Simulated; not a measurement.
Ti(NMeEt)Cl3 (C₃H₈Cl₃NTi). The state is a singlet with charge 0. Geometry PBE0-D4/def2-SVP, basis def2-TZVP.

Cartesian coordinates in Å:
```
Ti -1.053 1.368 -1.102
N -0.450 0.100 0.047
C -0.562 0.494 1.433
C 0.162 -1.188 -0.228
C 1.678 -1.171 -0.098
H -1.179 -0.230 1.995
H 0.429 0.577 1.914
H -1.049 1.479 1.520
H -0.278 -1.933 0.461
H -0.121 -1.492 -1.247
H 2.086 -2.171 -0.309
H 2.117 -0.462 -0.815
H 2.003 -0.884 0.912
Cl 0.137 3.178 -0.727
Cl -3.169 1.735 -0.631
Cl -0.751 0.598 -3.124
```

```
run  HOMO (eV)  LUMO (eV)
  A      -6.70      -3.71
  B      -7.61      -2.81
  C      -6.60      -3.71
  D      -6.47      -3.98
  E      -6.33      -3.75
```

Task: The runs used B97M-V, LDA (SPW92), PBE, PBE0, r2SCAN. Estimate which is which.

Result: A B97M-V (0 % exact exchange); B PBE0 (25 % exact exchange); C r2SCAN (0 % exact exchange); D LDA (SPW92) (0 % exact exchange); E PBE (0 % exact exchange). Exact exchange lowers occupied and raises empty levels; among semilocal functionals meta-GGAs tend to open the gap a little, and such runs are hard to tell apart. The gap grows from 2.49 eV (LDA (SPW92)) to 4.80 eV (PBE0).

Time and hardware: 5 timed runs behind this (inputs of 16 atoms) took 5.5 to 34 s of wall time each (median 16 s), on 4 threads of Arm Neoverse V2. Among them: PBE0-D4/def2-TZVP single point, 16 s; B97M-V/def2-TZVP single point, 34 s. Each time covers all that its run computed. The hosts were shared with other jobs. The program was a development build.
